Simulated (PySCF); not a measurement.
## Correlation energy of At (astatine, neutral)

[Xe] 4f14 5d10 6s2 6p5, 2P determinant. All numbers are calculated (PySCF 2.14, scalar relativity by spin-free X2C-1e, in x2c-TZVPPall with one added diffuse shell each of s, p, d, f type (12s8p7d4f, 99 functions)). Frozen: [Kr] 4d10 4f14; 25 electrons correlated.

| level | correlation energy (mhartree) |
| --- | --- |
| CCSD | -570.69 |
| (T) | -11.45 |
| CCSD(T) | -582.14 |

Diagnostics: T1 = 0.0053, D1 = 0.0277, largest double amplitude 0.028.

Spin-orbit coupling, absent here, splits the open shell strongly.

Cost of the coupled-cluster step: roughly 90 core-seconds, for 25 correlated electrons.

Iterations:

```
CC2 = 0
CCSD nocc = (np.int64(13), np.int64(12)), nmo = (69, 69)
frozen orbitals [[0, 1, 2, 3, 4, 5, 6, 7, 8, 9, 10, 11, 12, 13, 14, 15, 16, 17, 18, 19, 20, 21, 22, 23, 24, 25, 26, 27, 28, 29], [0, 1, 2, 3, 4, 5, 6, 7, 8, 9, 10, 11, 12, 13, 14, 15, 16, 17, 18, 19, 20, 21, 22, 23, 24, 25, 26, 27, 28, 29]]
max_cycle = 100
direct = 0
conv_tol = 1e-08
conv_tol_normt = 1e-06
diis_space = 8
diis_start_cycle = 0
Init t2, MP2 energy = -0.613248066139979
Init E_corr(UCCSD) = -0.613248066141325
cycle = 1  E_corr(UCCSD) = -0.556153289409444  dE = 0.0570947767  norm(t1,t2) = 0.0638467
cycle = 2  E_corr(UCCSD) = -0.571549763960897  dE = -0.0153964746  norm(t1,t2) = 0.0154775
cycle = 3  E_corr(UCCSD) = -0.569986588636484  dE = 0.00156317532  norm(t1,t2) = 0.00529162
cycle = 4  E_corr(UCCSD) = -0.570692271950527  dE = -0.000705683314  norm(t1,t2) = 0.00203023
cycle = 5  E_corr(UCCSD) = -0.570713044860909  dE = -2.07729104e-05  norm(t1,t2) = 0.000356191
cycle = 6  E_corr(UCCSD) = -0.570682186921532  dE = 3.08579394e-05  norm(t1,t2) = 0.000107338
cycle = 7  E_corr(UCCSD) = -0.570684248207894  dE = -2.06128636e-06  norm(t1,t2) = 2.99181e-05
cycle = 8  E_corr(UCCSD) = -0.570685534447495  dE = -1.2862396e-06  norm(t1,t2) = 6.87892e-06
cycle = 9  E_corr(UCCSD) = -0.570685236205628  dE = 2.98241866e-07  norm(t1,t2) = 2.43862e-06
cycle = 10  E_corr(UCCSD) = -0.570685223463718  dE = 1.2741911e-08  norm(t1,t2) = 5.81507e-07
cycle = 11  E_corr(UCCSD) = -0.570685240340688  dE = -1.68769705e-08  norm(t1,t2) = 1.83485e-07
cycle = 12  E_corr(UCCSD) = -0.570685238157898  dE = 2.18279006e-09  norm(t1,t2) = 3.3352e-08
UCCSD converged
E(UCCSD) = -22867.72472481543  E_corr = -0.570685238157898
UCCSD(T) correction = -0.0114460704107231
```

This basis was not built for core-valence correlation, so the inner-shell part is incomplete.
